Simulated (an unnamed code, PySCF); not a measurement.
CH4, charge +1, doublet, geometry from GFN2-xTB (a state made from the parent by changing its charge; the spin is typed, not shown lowest). Base run: PySCF with CASSCF(3,5)/6-31G.

The PySCF input:
```python
from pyscf import gto, scf, mcscf
import numpy

mol = gto.Mole()
mol.atom = '''
    C    -0.00000000    0.00000000   -0.00000000
    H    -0.87365336   -0.16709520   -0.66617404
    H     0.17676539    1.08184332   -0.18261405
    H    -0.34635576   -0.53666404    0.90939994
    H     1.04324373   -0.37808407   -0.06061185
'''
mol.basis = '6-31g'
mol.charge = 1
mol.spin = 1
mol.verbose = 4
mol.build()

mf = scf.ROHF(mol)
mf.kernel()
mc = mcscf.CASSCF(mf, 5, 3)
mc.fix_spin_(ss=0.75)
mc.kernel()
occ = numpy.linalg.eigvalsh(mc.fcisolver.make_rdm1(mc.ci, mc.ncas, mc.nelecas))[::-1]
ss = mc.fcisolver.spin_square(mc.ci, mc.ncas, mc.nelecas)[0]
print('natural occupations', occ.round(4), ' <S^2>', round(ss, 4))
```

Programs used: unnamed code, PySCF; a row that names a program was run with it.

Variants of this job, named by their change:

```tsv
change	ΔE vs base (mEh)	natural occupations	<S^2> of the state
base	0.000	1.98 1.00 0.01 0.01 0.00	0.75
active space = 9 electrons, 8 orbitals	-24.089	2.00 1.99 1.99 1.97 1.00 0.02 0.02 0.01	0.75
active space = 7 electrons, 7 orbitals	-23.687	1.99 1.99 1.97 1.00 0.02 0.02 0.01	0.75
fix_spin_ = off	0.000	1.98 1.00 0.01 0.01 0.00	0.75
code = unnamed	-0.353	-	-
conv_tol = 1e-5	0.003	1.98 1.00 0.01 0.01 0.00	0.75
state_average = 2 states	___	-	-
orbitals = fixed (CASCI)	___	1.99 1.00 0.00 0.00 0.00	0.75
orbitals = fixed (CASCI); correction = SC-NEVPT2	-63.401	1.99 1.00 0.00 0.00 0.00	0.75
code = unnamed; correction = SC-NEVPT2, all electrons	-66.430	-	-
active space = 5 electrons, 7 orbitals	___	___	0.75
```

**Question.** Fill in the missing entries.

**Answer.** 
- state_average = 2 states, ΔE vs base (mEh): 1.299
- orbitals = fixed (CASCI), ΔE vs base (mEh): 17.818
- active space = 5 electrons, 7 orbitals, ΔE vs base (mEh): -21.772
- active space = 5 electrons, 7 orbitals, natural occupations: 1.98 1.98 1.00 0.02 0.01 0.01 0.01

Active orbitals are taken around the Fermi level unless the row says otherwise; CASSCF can end in different local minima, and two programs can end on different orbitals. State-averaged rows give the lowest state.

Open shells are given as the SCF converged; they aren't shown to be the lowest states, and a large step between rows can be another state.
